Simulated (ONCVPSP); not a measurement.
**Pseudopotential generation for thorium (Th): ONCV, Wu-Cohen, scalar-relativistic.**

```
Element                 : thorium (Th)
Generator               : ONCVPSP 4.0.1
Type                    : optimised norm-conserving Vanderbilt (ONCV)
Functional              : Wu-Cohen
Relativity              : scalar-relativistic
Frozen core             : [Xe] 4f14 5d10 6s2
Valence charge          : 10
Reference configuration : 6p6 6d2 7s1.5 (charge +0.5)
Partial waves           : 7s: rc 4.42 bohr, ncon 4, nbas 8, qcut 1.8 1/bohr, 1 projector; 6p: rc 2.85 bohr, ncon 3, nbas 7, qcut 4.2 1/bohr, 2 projectors, debl 2.7 Ha; 6d: rc 4.00 bohr, ncon 4, nbas 9, qcut 3.3 1/bohr, 1 projector; f scattering state at 0.13 Ha: rc 3.10 bohr, ncon 4, nbas 9, qcut 4.2 1/bohr, 3 projectors, debl 0.7 Ha
Local potential         : polynomial inside 1.90 bohr (lpopt 5, dvloc0 0 Ha)
Core correction         : none
```

In the f channel the program set the typed energies aside and used -0.246, 0.454, 1.154 Ha.

All-electron outer shells of the reference configuration (Wu-Cohen, scalar-relativistic, ld1.x):

```csv
shell,level (eV),outermost node (bohr),outermost maximum (bohr)
6p,-26.22,0.92,1.67
7s,-6.92,1.81,3.45
6d,-5.80,1.12,2.40
```

Problem. Estimate the cutoffs (Ha) at which the residual kinetic energy of the hardest occupied pseudo-wave falls to 1 and 0.1 mHa per electron.

Solution. 4.4 Ha and 5.2 Ha. The cutoffs count occupied waves only; projector 3 of the f channel, the hardest unoccupied one, needs 24 Ha at the loose tolerance.

Problem. What does a ghost test show?

Solution. Ghosts flagged at negative energy: s at -105.7 eV; GHOST(+) flagged for s at 0.23 eV, f at 38.2 eV, f at 222.0 eV, f at 553.1 eV. A true bound ghost makes a file unfit for plane-wave use.

Its largest configuration-test error is +7.9 meV (6p6 6d2 7s1 7p1). 1 of 4 tests not solved or not reliable.

Cost: the ONCVPSP run behind this took 7.5 s on one thread (processor not recorded).
